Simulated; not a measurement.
PBE against PBE0 for MoF4. Each level is taken at its own relaxed geometries (where no basis is named, def2-TZVP with def2 ECPs; DFT functionals carry a dispersion term only where D3 is named).

The structure compared is the lowest at PBE0 among those that both levels reach and that pass the checks made (modes over 15 cm⁻¹, clear bonding, no singlet with degenerate open orbitals and, where defined, T1 under 0.022 for singlets or 0.03 for open shells and <S²> within 0.1 of the pure value). Its geometry at PBE0:

```xyz
5

Mo     0.0004    -0.0003     0.0000
F      1.5351     0.0060    -1.0272
F     -0.0191     1.4922     1.0873
F     -1.4796     0.0249    -1.1043
F     -0.0369    -1.5229     1.0443
```
Charge 0, spin multiplicity 3.

| quantity | PBE | r2SCAN | B3LYP (VWN5) | PBE0 |
|---|---|---|---|---|
| mean F–Mo bond of the triplet (Å) | (withheld) | 1.855 | 1.861 | 1.847 |
| highest mode of the triplet (cm⁻¹) | (withheld) | 697 | 692 | 710 |
| harmonic zero-point energy of the triplet (kcal/mol) | (withheld) | 4.61 | 4.68 | 4.78 |

Q: Estimate the withheld PBE values from the levels shown.

A: 
- mean F–Mo bond of the triplet (Å), PBE: 1.867
- highest mode of the triplet (cm⁻¹), PBE: 672
- harmonic zero-point energy of the triplet (kcal/mol), PBE: 4.47

PBE − PBE0: mean F–Mo bond of the triplet (Å) +0.020; highest mode of the triplet (cm⁻¹) -38; harmonic zero-point energy of the triplet (kcal/mol) -0.31.

Open shells are unrestricted. Only some starts were tried; other isomers or loose complexes may lie lower. Multiplicity 1 is left out (<S²> = 0.993 at PBE0). Modes are matched by rank, not by symmetry. The multiplicity alone is fixed; the levels may sit in different spatial states. 

PBE0 is itself an approximate functional, so these are differences between two approximations. Differences are taken before rounding.
Like structures have the same bonds, angles within 12° and torsions within 30°; open shells and d-metal species must also agree within 0.045 Å and 12 % in the top mode, and such a diatomic may not be both longer by over 0.015 Å and stiffer by over 3 % at one level, to screen out the grossest mismatches of electronic state.
Spin–orbit coupling is left out, which matters for heavy atoms.
Bonds are judged by distance (1.2 times the sum of covalent radii, 1.32 for bridging hydrogen, 1.5 where pieces are held stiffly; atoms across a flat four-ring of two O, N, S or halogen bridges, and doubly bridged s-block atoms, are not joined).
